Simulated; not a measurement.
The radium ion Ra+, [Rn] 7s1. All-electron calculation, non-relativistic Kohn-Sham, exchange-only PBE, spin-polarised, spherical densities, point nucleus. Program: a radial shooting solver on a logarithmic mesh with Libxc functionals. Every spin shell is full or empty, so the densities are truly spherical. Functionals are evaluated on that one density, not self-consistently. Rank these exchange functionals by their error against the exact value of the orbitals, and give that value: LDA, PW86, B86b, revTPSS, r2SCAN, MS2, TASK, MVS.

Answer. Exact: -401.166 hartree. From best to worst, with 100 (|E| - |E exact|)/|E exact| (equal figures are ties): MVS +0.03, B86b -0.05, r2SCAN -0.24, PW86 -0.46, MS2 -0.71, revTPSS -0.94, TASK -1.79, LDA -3.69.

Timing: the calculation behind this took 0.45 s (wall time) on one thread (processor not recorded).
